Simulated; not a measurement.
Results of a calculation; reference values are marked as such.
Sc20+, 1 electrons, occupied as 1s0.75 2s0.25 (fractional occupations, a model configuration). Code: a radial shooting solver on a logarithmic mesh with Libxc functionals. Model: scalar-relativistic Kohn-Sham, RPBE, spin-polarised, spherical densities, finite nucleus; open shells are filled with parallel spins first; Fermi nuclear charge, rms radius 3.5459 fm.

Radial electron density D(r) = 4 pi r^2 rho(r):

```
   r/bohr * D(r) (the largest magnitude, 8.82, reaches the edge; | marks zero)
 0.002624 |*
 0.002888 |*
 0.003179 | *
   0.0035 | *
 0.003852 | *
 0.004207 |  *
  0.00463 |  *
 0.005097 |   *
  0.00561 |    *
 0.006176 |     *
 0.006798 |      *
 0.007483 |       *
 0.008237 |        *
 0.009067 |          *
 0.009981 |           *
   0.0109 |             *
    0.012 |               *
  0.01321 |                  *
  0.01454 |                    *
    0.016 |                       *
  0.01761 |                           *
  0.01939 |                              *
  0.02134 |                                 *
  0.02349 |                                     *
  0.02586 |                                         *
  0.02846 |                                            *
  0.03108 |                                               *
  0.03421 |                                                  *
  0.03766 |                                                    *
  0.04146 |                                                     *
  0.04563 |                                                      *
  0.05023 |                                                      *
  0.05529 |                                                    *
  0.06086 |                                                  *
    0.067 |                                              *
  0.07375 |                                          *
  0.08053 |                                     *
  0.08864 |                               *
  0.09758 |                          *
   0.1074 |                     *
   0.1182 |                *
   0.1301 |            *
   0.1433 |         *
   0.1577 |       *
   0.1736 |      *
   0.1911 |      *
   0.2103 |      *
   0.2297 |      *
   0.2528 |     *
   0.2783 |     *
   0.3063 |    *
   0.3372 |   *
   0.3712 |  *
   0.4086 | *
   0.4497 | *
    0.495 |*
   0.5449 |*
    0.595 *
    0.655 *
    0.721 *
   0.7936 *
   0.8736 *
   0.9616 *
```

D(r) has 1 maximum, at r = 0.0464 bohr.

Time and hardware: the calculation behind this took 0.04 s (wall time) on one thread (processor not recorded).
